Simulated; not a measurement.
Charge is removed step by step from the 5d (averaged over the sub-levels emptied) level of the fermium ion Fm+, starting from [Rn] 5f12 7s1. Method: Dirac Kohn-Sham, BLYP, spin-unpolarised, spherical densities, finite nucleus; open shells are shared between the two j in proportion to 2j + 1; Fermi nuclear charge, rms radius 5.89 fm (estimated from 0.836 A^(1/3) + 0.57 fm); computed with a radial shooting solver on a logarithmic mesh with Libxc functionals.

| removed (e) | E - E(0) (eV) | eigenvalue (eV) | E minus straight line (eV) |
|---|---|---|---|
| 0 | 0.000 | -142.42 | 0.000 |
| 0.1 | 14.320 | -143.98 | -0.742 |
| 0.2 | 28.798 | -145.57 | -1.326 |
| 0.3 | 43.436 | -147.19 | -1.749 |
| 0.4 | 58.237 | -148.84 | -2.010 |
| 0.5 | 73.205 | -150.51 | -2.104 |
| 0.6 | 88.341 | -152.21 | -2.030 |
| 0.7 | 103.65 | -153.93 | -1.784 |
| 0.8 | 119.13 | -155.68 | -1.366 |
| 0.9 | 134.78 | -157.44 | -0.772 |
| 1 | 150.62 | -159.23 | 0.000 |

Removing the whole electron costs 150.62 eV by Delta-SCF, against 142.42 eV from minus the eigenvalue at the starting occupation. Slater's transition state (half an electron removed) gives 150.51 eV. Integrating minus the eigenvalue over the occupation (Janak's theorem) gives 150.62 eV. The mean slope of the eigenvalue, de/dn, is 16.8 eV per electron.

Run times: 11 timed runs behind this took 0.27 to 0.34 s of wall time each (median 0.28 s), on one thread (processor not recorded).
